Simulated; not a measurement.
Program: an electronic-structure code.

The input (input.yaml):

```yaml
crystal:
  periodic: [false, false, false]
  atoms:
    - { symbol: C, position_ang: [-2.01349, -0.626706, -0.031525] }
    - { symbol: O, position_ang: [-1.040423, -0.242188, 0.930087] }
    - { symbol: C, position_ang: [0.265993, -0.054895, 0.430723] }
    - { symbol: C, position_ang: [0.879087, -1.342879, -0.109922] }
    - { symbol: C, position_ang: [0.45979, 1.205174, -0.473819] }
    - { symbol: B, position_ang: [1.449139, 1.89825, 0.542754] }
    - { symbol: S, position_ang: [1.303137, 0.667601, 1.843444] }
    - { symbol: H, position_ang: [-2.980343, -0.570119, 0.474426] }
    - { symbol: H, position_ang: [-2.0275, 0.052823, -0.895779] }
    - { symbol: H, position_ang: [-1.86352, -1.653593, -0.391203] }
    - { symbol: H, position_ang: [1.926373, -1.189413, -0.38354] }
    - { symbol: H, position_ang: [0.343326, -1.675524, -1.007553] }
    - { symbol: H, position_ang: [0.825355, -2.136263, 0.642168] }
    - { symbol: H, position_ang: [0.823202, 0.994111, -1.487688] }
    - { symbol: H, position_ang: [-0.481775, 1.76218, -0.568666] }
    - { symbol: H, position_ang: [2.108549, 2.888842, 0.530492] }
basis:
  gaussian: { orbitals: "6-31G*" }
hamiltonian:
  xc: b3lyp
neb:
  order_check: false
  images: 5
  f_tol: 0.05
  max_iterations: 8
  initial_path: linear
  final_atoms:
    - { symbol: C, position_ang: [-2.03740452, -0.84234327, 0.38618479] }
    - { symbol: O, position_ang: [-1.24820322, 0.15317533, -0.24972652] }
    - { symbol: C, position_ang: [0.1256582, 0.09472494, -0.0514684] }
    - { symbol: C, position_ang: [0.76001439, -1.22380616, -0.47789103] }
    - { symbol: C, position_ang: [0.78641879, 1.37159251, -0.62486402] }
    - { symbol: B, position_ang: [1.3731304, 1.83964581, 0.76311735] }
    - { symbol: S, position_ang: [0.65451666, 0.54478136, 1.78086485] }
    - { symbol: H, position_ang: [-3.07843247, -0.55246447, 0.22855187] }
    - { symbol: H, position_ang: [-1.87596338, -1.83948272, -0.04254593] }
    - { symbol: H, position_ang: [-1.83161016, -0.87388566, 1.46527782] }
    - { symbol: H, position_ang: [1.84846171, -1.16778596, -0.39610136] }
    - { symbol: H, position_ang: [0.49462993, -1.42137542, -1.52456142] }
    - { symbol: H, position_ang: [0.42174517, -2.06538107, 0.13358579] }
    - { symbol: H, position_ang: [1.49370839, 1.17638492, -1.44127251] }
    - { symbol: H, position_ang: [0.01389001, 2.0471618, -1.01303598] }
    - { symbol: H, position_ang: [2.07634009, 2.73645907, 1.10828371] }
  n_images: 5
```

Command:

```bash
$ dft run input.yaml --threads 2 --pin off --max-ram 3072MiB --backend cpu --events-out ev --progress --plain --runs-dir out
```

Task: What happens when this is run?

Result: The program refused the input.

```
Error: YAML parse error: error: line 47 column 3: unknown field `n_images`, expected one of images, spring, climbing, order_check, relax_end_points, f_tol, exx_force_gate, max_iterations, max_displacement, density_extrapolation, optimiser, initial_path, freeze_fraction, magnetization_jump, magnetization_bend, levels_near_fermi, parallel_images, constraints, final_atoms
  --> <input>:47:3
   |
45 |     - { symbol: H, position_ang: [0.01389001, 2.0471618, -1.0130359…
46 |     - { symbol: H, position_ang: [2.07634009, 2.73645907, 1.1082837…
47 |   n_images: 5
   |   ^ unknown field `n_images`, expected one of images, spring, climbing, order_check, relax_end_points, f_tol, exx_force_gate, max_iterations, max_displacement, density_extrapolation, optimiser, initial_path, freeze_fraction, magnetization_jump, magnetization_bend, levels_near_fermi, parallel_images, constraints, final_atoms
```

Timing: the B3LYP/6-31G* path search behind this (16 atoms in its input) lasted 0.02 s of wall time on 2 threads of Arm Neoverse V2. The host was shared, so the time is rough. The program was a development build.
